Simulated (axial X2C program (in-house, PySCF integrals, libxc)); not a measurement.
**Which molecule has these constants?**

Computed with an in-house relativistic program for diatomic molecules, spin-free (one-electron X2C) or two-component (2c: spin–orbit coupling with atomic mean-field Coulomb and Gaunt terms, which also bring small scalar terms), in Dyall basis sets with cores contracted in-house; open shells are unrestricted.

A two-component PBE0 calculation in a Dyall 3-zeta basis gave Re = 1.008 Å, ωe = 3049.9 cm⁻¹, De = 3.47 eV, Ω = 3/2.

Question: Which molecule is it?
A. HF⁺
B. HI⁺
C. HAt⁺
D. HCl⁺
E. HBr⁺

Answer: A. The others have HBr⁺ 1.454 Å and 2433.7 cm⁻¹ (Ω = 3/2); HI⁺ 1.638 Å and 2202.3 cm⁻¹ (Ω = 3/2); HCl⁺ 1.324 Å and 2654.2 cm⁻¹ (Ω = 3/2); HAt⁺ 1.745 Å and 1969.4 cm⁻¹ (Ω = 3/2).

Each entry is the lowest single determinant of a limited PBE0 search at one distance. De goes to single-determinant-based atoms at the same level (for ions the charge split of lowest energy) and is withheld (n/a) where an atom does not fit its ground term or J level. Main or longest-lived isotopes. Some light 2c atoms are not at their ground J level, so De misses part of their lowering (0.04 eV or less). The functionals have no current term, which raises determinants with orbital currents.

Time and hardware: 5 timed runs behind this (inputs of 2 atoms) needed 0.9 to 6 s of wall time each (median 3.1 s), on one thread of Arm Neoverse V1 or Intel Xeon 6975P-C (Granite Rapids), where recorded. Some hosts were shared with other jobs.
